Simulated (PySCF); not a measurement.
**3-ethylbenzoic acid (CCc1cccc(C(=O)O)c1, C9H10O2)**

Cartesian coordinates in Å; atom numbers follow the order of the lines, from 1:
```xyz
21

C     2.9665   -0.6133    0.2991
C     2.1715    0.2159   -0.7063
C     0.7514    0.4495   -0.2658
C     0.4089    1.5710    0.5003
C    -0.8954    1.7667    0.9515
C    -1.8880    0.8406    0.6463
C    -1.5617   -0.2847   -0.1176
C    -2.5725   -1.3087   -0.4852
O    -2.3441   -2.2901   -1.1478
O    -3.7943   -1.0405   -0.0014
C    -0.2518   -0.4731   -0.5666
H     4.0000   -0.7727   -0.0443
H     3.0067   -0.1142    1.2797
H     2.5024   -1.6001    0.4505
H     2.1691   -0.2930   -1.6837
H     2.6697    1.1866   -0.8617
H     1.1808    2.3072    0.7435
H    -1.1391    2.6518    1.5437
H    -2.9134    0.9813    0.9904
H    -4.3652   -1.7642   -0.2993
H    -0.0362   -1.3626   -1.1642
```

Level of theory: TDDFT CAM-B3LYP/def2-SVPD excited states, vertical, gas phase in PySCF 2.14.0. Geometry: PBE0-D3(BJ)/def2-SVP.

**Question.** Give the one- and two-photon strengths of the lowest singlets.

**Answer.** δ for parallel linear polarisation; σ at the peak of a Lorentzian of half width 0.1 eV, single beam; Ω is circular over linear.
| state | E (eV) | f | photon λ (nm) | δ (au) | σ (GM) | Ω | main |
| --- | --- | --- | --- | --- | --- | --- | --- |
| S1 | 4.98 | 0.027 | 498 | 14.7 | 0.13 | 1.49 | HOMO→LUMO 0.73, HOMO−1→LUMO+1 0.16 |
| S2 | 5.27 | 0.000 | 470 | 0.1 | 0.00 | 1.28 | HOMO−2→LUMO 0.87 |
| S3 | 5.57 | 0.175 | 445 | 117 | 1.33 | 0.97 | HOMO−1→LUMO 0.76, HOMO→LUMO+1 0.12 |
| S4 | 6.53 | 0.573 | 380 | 41.2 | 0.64 | 0.69 | HOMO→LUMO+1 0.67, HOMO−1→LUMO 0.13 |
| S5 | 6.71 | 0.383 | 370 | 37.2 | 0.61 | 0.94 | HOMO−1→LUMO+1 0.66, HOMO→LUMO+1 0.13 |
| S6 | 7.14 | 0.000 | 347 | 1.26 | 0.02 | 1.16 | HOMO−4→LUMO 0.69, HOMO−6→LUMO 0.12 |

Among these, the strongest one-photon state is S4, the strongest two-photon state S3, with a dipole change of 2.1 D (relaxed, norm of the difference vector).

Timing: the PySCF run behind this (21 atoms in its input) needed 2.6 min of wall time on one thread of Arm Neoverse V1. The host was shared, so the time is rough.
